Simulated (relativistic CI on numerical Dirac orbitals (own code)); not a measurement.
Radial Dirac CI calculation of Cu24+.

Command:

```sh
python run_levels.py task.json out
```

Input:

```
atom Cu  Z=29  charge=24  electrons=5
nucleus A=63  rms_radius_fm=3.8823
hamiltonian dirac-coulomb  breit=on  qed=on  c_scale=1
orbitals kli  potential=per-configuration
slater_scale 1
correlation none
mixing on
grid step=0.0125 r_max=4.6
scf mixing=0.4 start=green max_iterations=150 tolerance=1e-06 node_fill=0.05
configurations
  [He] 2s2 2p
  [He] 2s 2p2
end
```

Output:

```
SCF 1: [He] 2s2 2p
 iter      energy (Ha)   residual   last orbital (Ha)
    1     -1100.934394   1.57e+00    -98.34495
    2     -1102.042812   9.32e-01    -92.34515
    3     -1102.651631   1.68e-02    -84.19476
    4     -1102.651561   7.11e-03    -84.09547
    5     -1102.651623   3.18e-05    -84.02497
    6     -1102.651623   2.07e-05    -84.02517
    7     -1102.651623   9.85e-08    -84.02528
SCF 2: [He] 2s 2p2
 iter      energy (Ha)   residual   last orbital (Ha)
    1     -1097.453790   1.65e+00    -98.34495
    2     -1098.732610   9.76e-01    -92.04267
    3     -1099.432428   1.43e-02    -83.37640
    4     -1099.432533   2.67e-03    -83.39549
    5     -1099.432535   5.30e-05    -83.36880
    6     -1099.432535   1.26e-05    -83.36883
    7     -1099.432536   7.34e-08    -83.36884
orbital energies (Ha): 1s -385.8380  2s -87.7490  2p1/2 -84.9704  2p3/2 -84.0253
configuration averages (Ha): Dirac-Coulomb, Breit, QED
  2s2 2p                       -1102.651623    0.417244    0.454766
  2s 2p2                       -1099.432536    0.422471    0.429934
levels: no., configuration, term, J, E (cm-1), weight
   1 2s2 2p                 2P*  1/2              0.0  1.00
   2 2s2 2p                 2P*  3/2         195465.3  1.00
   3 2s 2p2                 4P   1/2         443775.1  0.93
   4 2s 2p2                 4P   3/2         542104.9  0.99
   5 2s 2p2                 4P   5/2         621021.6  0.90
   6 2s 2p2                 2D   3/2         872634.1  0.92
   7 2s 2p2                 2D   5/2         923458.5  0.90
   8 2s 2p2                 2P   1/2         985285.3  0.65
   9 2s 2p2                 2S   1/2        1186117.2  0.64
  10 2s 2p2                 2P   3/2        1204771.9  0.92
lowest total energy -1102.373355 Ha
end: converged
```

Against the reference input this run has: SCF tolerance 1e-06. The reference run ends at -1102.373355 Ha with Breit and QED terms. The change (SCF tolerance 1e-06) leaves the energy and the levels as they were.
